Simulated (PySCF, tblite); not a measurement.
Isomers of C6H11FSSi. Calculated harmonic vibrations of the isolated species, GFN2-xTB (tblite), most abundant isotopes, no scaling. The method is semi-empirical: single wavenumbers can be off by several per cent or more. Modes of hydrogen on silicon can be 10 to 20 % off. One conformer each.

Electronic energies: PBE0/pcSseg-1 single points on the GFN2-xTB geometries (PySCF, gas phase).

```tsv
SMILES	electronic energy, lowest = 0 (kJ/mol)
CC[C@@H]1C[Si@@H](F)CC1=S	0.0
CS[SiH2]C1=CCC[C@H]1F	137.1
C[C@@H]1[C@H](F)[C@@]12[SiH2]CCS2	231.7
```

Problem. How do GFN2-xTB zero-point energies change the relative energies?

Solution. 
```
                           SMILES  ZPE (kJ/mol)  of it from modes above 1550 cm⁻¹  electronic (kJ/mol)  with ZPE, lowest = 0 (kJ/mol)  lowest mode (cm⁻¹)  rings
        CC[C@@H]1C[Si@@H](F)CC1=S         409.7                             193.3                  0.0                            0.0                  49      1
            CS[SiH2]C1=CCC[C@H]1F         399.1                             199.2                137.1                          126.5                  38      1
C[C@@H]1[C@H](F)[C@@]12[SiH2]CCS2         399.6                             189.2                231.7                          221.7                  42      2
```

The zero-point energies span 10.6 kJ/mol, from `CS[SiH2]C1=CCC[C@H]1F` to `CC[C@@H]1C[Si@@H](F)CC1=S`. The order is unchanged.

Problem. And how do the electronic energies of GFN2-xTB itself compare?

Solution. `CC[C@@H]1C[Si@@H](F)CC1=S` 0.0; `CS[SiH2]C1=CCC[C@H]1F` 101.5; `C[C@@H]1[C@H](F)[C@@]12[SiH2]CCS2` 206.6 kJ/mol, lowest = 0. Against the energies above, taken from the same isomer `CC[C@@H]1C[Si@@H](F)CC1=S`, the largest difference is 35.6 kJ/mol.

Problem. What do entropy and thermal enthalpy add at 298.15 K and 1 bar (rigid rotor, harmonic oscillator, one conformer each)?

Solution. 
```json
{"SMILES": "CC[C@@H]1C[Si@@H](F)CC1=S", "point group": "C1", "symmetry number": "1", "S (J/(mol K))": "431.1", "H − H(0) (kJ/mol)": "30.76", "ZPE + H − H(0) − TS (kJ/mol)": "311.9"}
{"SMILES": "CS[SiH2]C1=CCC[C@H]1F", "point group": "C1", "symmetry number": "1", "S (J/(mol K))": "456.8", "H − H(0) (kJ/mol)": "32.80", "ZPE + H − H(0) − TS (kJ/mol)": "295.7"}
{"SMILES": "C[C@@H]1[C@H](F)[C@@]12[SiH2]CCS2", "point group": "C1", "symmetry number": "1", "S (J/(mol K))": "423.6", "H − H(0) (kJ/mol)": "30.61", "ZPE + H − H(0) − TS (kJ/mol)": "304.0"}
```

Wall-clock times with 20 atoms in the input: PBE0/pcSseg-1 NMR shielding in PySCF (3 runs), 93 s to 1.8 min each. They ran on one thread of Arm Neoverse N1 or Intel Xeon at 2.7 GHz. The hosts were shared, so the times are rough.
